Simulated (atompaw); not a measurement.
**Building the PAW (atompaw) potential for americium (Am) (LDA (PW92), scalar-relativistic).**

The input file (atompaw 4.2.0.5):

```
Am 95
LDA-PW scalarrelativistic loggrid 2001 logderivrange -8 5 326
7 7 6 5 0 0
7 0 0
7 1 0
6 2 0
5 3 6
0 0 0
c
c
c
c
c
v
v
c
c
c
c
v
v
c
c
c
v
c
c
2
3.00 2.95 2.90 1.60
n
n
y
-0.05
n
custom rrkj gramschmidtortho besselshape
3 0 ultrasoft
2.00
2.25
2.55
2.45
3.00
3.00
PWSCFOUT
UPFDX 0.0125d0 UPFXMIN -7.d0 UPFZMESH 95.d0
END
```

Command:

```bash
atompaw < Am.input > Am.log
```

Resulting log (summary file):

```
Completed calculations for Am (AE)

 Exchange-correlation type: LDA, Perdew-Wang correlation

 Radial integration grid is logarithmic
 r0 =   7.3182042E-05 h =   6.9522940E-03   n =      2001 rmax =   8.0000000E+01

 Scalar relativistic calculation

 AEatom converged in  33 iterations
   nz     =  95.00
   delta  =       1.398664375951E-15

 All Electron Orbital energies:
  n  l      occupancy      energy
  1  0      2.0000000E+00 -9.2312344E+03
  2  0      2.0000000E+00 -1.7491531E+03
  3  0      2.0000000E+00 -4.4766478E+02
  4  0      2.0000000E+00 -1.1763491E+02
  5  0      2.0000000E+00 -2.8066925E+01
  6  0      2.0000000E+00 -5.7399545E+00
  7  0      0.0000000E+00 -1.6938850E+00
  2  1      6.0000000E+00 -1.4355986E+03
  3  1      6.0000000E+00 -3.6138343E+02
  4  1      6.0000000E+00 -8.9507738E+01
  5  1      6.0000000E+00 -1.9196887E+01
  6  1      6.0000000E+00 -3.5997240E+00
  7  1      0.0000000E+00 -1.2011073E+00
  3  2      1.0000000E+01 -2.9050892E+02
  4  2      1.0000000E+01 -6.2597919E+01
  5  2      1.0000000E+01 -1.0250598E+01
  6  2      0.0000000E+00 -1.7036991E+00
  4  3      1.4000000E+01 -3.4520066E+01
  5  3      6.0000000E+00 -2.1902613E+00

 Total energy
   Total                    :   -60747.91939633491711

 ---
 Completed calculations for Am (SC)

 Exchange-correlation type: LDA, Perdew-Wang correlation

 Radial integration grid is logarithmic
 r0 =   7.3182042E-05 h =   6.9522940E-03   n =      2001 rmax =   8.0000000E+01

 Scalar relativistic calculation

 SCatom converged in   4 iterations
   nz     =  95.00
   delta  =       8.697770762058E-16

 Valence Electron Orbital energies:
  n  l      occupancy      energy
   6  0      2.0000000E+00 -5.7399545E+00
   7  0      0.0000000E+00 -1.6938850E+00
   6  1      6.0000000E+00 -3.5997240E+00
   7  1      0.0000000E+00 -1.2011073E+00
   6  2      0.0000000E+00 -1.7036991E+00

 Total energy
   Total                    :   -60747.91939635216113
   Valence                  :    -1023.57182300963279

 PAW parameters:
       lmax =            2
         rc =    3.0057298732637454
        irc =         1529
   rc_shape =    2.9642246453060310
    rc_vloc =    2.9030389248227224
    rc_core =    1.6076810369413277
   Vloc: Non norm-conserving form with l= 3;e=   0.0000E+00
   Projector type: RRKJ pseudization + Gram-Schmidt ortho.
   Bessel compensation charge shape zeroed at   2.9642E+00

 Number of basis functions     6
 No.   n  nodes  l      Energy         Cp coeff         Occ
  1    6    5    0   -0.5739955E+01  0.1000000E+01  0.2000000E+01
  2    7    6    0   -0.1693885E+01  0.4107279E+00  0.0000000E+00
  3    6    4    1   -0.3599724E+01  0.1000000E+01  0.6000000E+01
  4    7    5    1   -0.1201107E+01  0.4398920E+00  0.0000000E+00
  5    6    3    2   -0.1703699E+01  0.1000000E+01  0.0000000E+00
  6  999    4    2   -0.5000000E-01  0.4240076E+00  0.0000000E+00

 Eigenvalues of overlap operator (in the basis of projectors):
    1        1.35370712E-01
    2        1.72271403E-01
    3        2.72514590E-01
    4        1.16519170E+00
    5        1.45835504E+00
    6        2.80694034E+00

 Orbital leakage outside PAW augmentation regions
   orb  is_core?  %out_of_sphere
   1 0    T           0.00
   2 0    T           0.00
   3 0    T           0.00
   4 0    T           0.00
   5 0    T           0.00
   6 0    F           0.22
   7 0    F          52.11
   2 1    T           0.00
   3 1    T           0.00
   4 1    T           0.00
   5 1    T           0.00
   6 1    F           2.13
   7 1    F          78.73
   3 2    T           0.00
   4 2    T          -0.00
   5 2    T           0.00
   6 2    F          21.96
   4 3    T           0.00
   5 3    T           1.10

 Summary of PAW energies
   Total valence energy     :  -1023.57182596563473
   Smooth energy            :     23.79034895035276
   One center               :  -1047.36217491598745
   Smooth kinetic           :     20.34621485008999
   Vloc energy              :     22.47550074085985
   Smooth exch-corr         :    -24.58114359280691
   One-center xc            :   -945.05399620689832
```

The run took about 7.4 s on one core of a shared server CPU.
